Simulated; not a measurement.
Calculated with an electronic-structure code (gas phase, PBE0-D4/def2-TZVP geometries, no zero-point term in ΔE). CBS: MP2 limit from def2 TZ/QZ plus the TZ coupled-cluster correction, frozen cores. DFT in def2-TZVPP. One conformer a species, not always the lowest.

Reaction (formal exchange of groups at the Si–C bond): `NC(N)(N)[SiH3]` + `BC=O` → `O=CB[SiH3]` + `NC(N)N`

```tsv
level	ΔE (kJ/mol)
PBE0-D4	-29.5
ωB97X-V	-25.0
ωB97M-V	-19.7
MP2/def2-TZVPP	-17.2
SCS-MP2/def2-TZVPP	-19.5
CCSD(T)/def2-TZVPP	-24.7
MP2/def2-QZVPP	-15.8
HF/CBS(def2)	-32.7
```

Task: What does CCSD(T)/CBS give? (An estimate is asked.)

Result: the program gave: -22.7 kJ/mol. The listed levels differ from it by -6.8, -2.3, 3.0, 5.5, 3.2, -2.0, 6.9, -10.0 kJ/mol.

Largest T1 diagnostic among the species: 0.021, so the coupled-cluster value is less sure than usual.

The D4 term adds +7.8 kJ/mol with B3LYP and +4.2 kJ/mol with PBE0; it sums over pairs of atoms, weighted by their polarisabilities, and B3LYP, whose exchange is more repulsive, gets the larger term. In def2-TZVPP, CCSD(T) changes the Hartree–Fock value by +8.6 kJ/mol (the triples alone add +1.9 kJ/mol) and MP2 changes it by +16.1 kJ/mol.

B3LYP here is the variant with VWN-RPA as its local correlation; programs differ in this.

CCSD(T)/CBS has its own doubt, a few kJ/mol and more with outer-core shells, so smaller differences from it don't rank the levels.

Wall times of runs on species here (6 to 14 atoms): PBE0-D4/def2-TZVPP single point (4 runs), 1.1 to 5.5 s each on 2 to 4 threads; PBE0-D4/def2-TZVP vibrational analysis (3 runs), 29 s to 2.1 min each on 2 threads. They ran on various AMD EPYC, Arm Neoverse and Intel Xeon processors. The hosts were shared, so the times are rough. The program was a development build.
